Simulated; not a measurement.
Species: Th+. Configuration: [Rn] 6d2 7s1 (not the ground configuration).

Method: scalar-relativistic Kohn-Sham, r2SCAN, spin-polarised, spherical densities, finite nucleus; open shells are filled with parallel spins first (spin-orbit coupling, left out, can overturn this in heavy ions); meta-GGA in the generalised Kohn-Sham scheme; Fermi nuclear charge, rms radius 5.7848 fm; computed with a radial shooting solver on a logarithmic mesh with Libxc functionals.

Energy parts (hartree):
total: -26436.4167
kinetic: 30783.3216
electron-nucleus: -66619.0651
Hartree: 9853.0114
exchange-correlation: -453.6845

Orbitals (lengths in bohr, moments of r in powers of bohr):
| orbital | occ. | eigenvalue (hartree) | <r> |
|---|---|---|---|
| 1s up | 1 | -4043.988 | 0.01410 |
| 1s down | 1 | -4043.988 | 0.01410 |
| 2s up | 1 | -751.4128 | 0.05922 |
| 2s down | 1 | -751.4109 | 0.05922 |
| 2p up | 3 | -629.1450 | 0.05487 |
| 2p down | 3 | -629.1435 | 0.05487 |
| 3s up | 1 | -189.0262 | 0.1526 |
| 3s down | 1 | -189.0257 | 0.1526 |
| 3p up | 3 | -154.7561 | 0.1564 |
| 3p down | 3 | -154.7555 | 0.1564 |
| 3d up | 5 | -123.8567 | 0.1423 |
| 3d down | 5 | -123.8554 | 0.1423 |
| 4s up | 1 | -48.00254 | 0.3317 |
| 4s down | 1 | -48.00108 | 0.3317 |
| 4p up | 3 | -36.75427 | 0.3561 |
| 4p down | 3 | -36.75300 | 0.3561 |
| 4d up | 5 | -25.00148 | 0.3705 |
| 4d down | 5 | -24.99986 | 0.3705 |
| 4f up | 7 | -12.43977 | 0.3704 |
| 4f down | 7 | -12.43792 | 0.3703 |
| 5s up | 1 | -10.78163 | 0.6992 |
| 5s down | 1 | -10.77618 | 0.6993 |
| 5p up | 3 | -7.35943 | 0.7853 |
| 5p down | 3 | -7.35428 | 0.7855 |
| 5d up | 5 | -3.62120 | 0.9288 |
| 5d down | 5 | -3.61622 | 0.9288 |
| 6s up | 1 | -1.94236 | 1.551 |
| 6s down | 1 | -1.93038 | 1.539 |
| 6p up | 3 | -1.11397 | 1.897 |
| 6p down | 3 | -1.07909 | 1.854 |
| 6d up | 2 | -0.34088 | 2.913 |
| 6d down | 0 | -0.24426 | 2.833 |
| 7s up | 1 | -0.37591 | 3.717 |

The highest occupied level is 6d up at -9.276 eV. The spin density at the nucleus is 160.5 e/bohr^3 (1s 0.9, 2s -0.8, 3s 0.2, 4s 1.4, 5s -0.2, 6s -20.8, 7s 179.7). Summed over all electrons, <r^2> = 84.41 bohr^2, which gives a Langevin (diamagnetic) susceptibility term of -66.9 x 10^-6 cm^3/mol. Spin moment in Bohr magnetons: 3. The density falls to 0.001 e/bohr^3 at r = 4.91 bohr. The electron density at the nucleus is 5.726e+06 e/bohr^3 (large components only).

The calculation behind this took 0.42 s of wall time on one thread (processor not recorded).
